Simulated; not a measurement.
Results at the PBE0-D4/def2-TZVP geometry: HOMO–LUMO gap (ωB97M-V/def2-TZVPP) 12.73 eV; size of the dipole moment (B3LYP/def2-TZVPP) 2.63 D; HOMO energy (ωB97M-V/def2-TZVPP) -10.52 eV.

Each molecule was computed in one conformer, which needn't be the lowest.

Task: Which molecule gave them?
A. `COC(=O)C(=O)OC`
B. `FC(F)(Cl)C(Cl)(Cl)Cl`
C. `Cc1ccnc2ccccc12`
D. `CCCOC(=O)CCCl`

Result: D. The others give `Cc1ccnc2ccccc12`: 9.08, 2.52, -8.66; `COC(=O)C(=O)OC`: 11.01, 0.01, -10.34; `FC(F)(Cl)C(Cl)(Cl)Cl`: 12.66, 0.59, -11.38.

B3LYP here is the variant with VWN-RPA as its local correlation; programs differ in this.

Wall-clock times of runs on species here: PBE0-D4/def2-TZVP vibrational analysis (2 runs), 76 s to 2 min each. They ran on one NVIDIA H100 GPU, with 2 threads of AMD EPYC 7R13. Shared hosts and GPUs; development build.
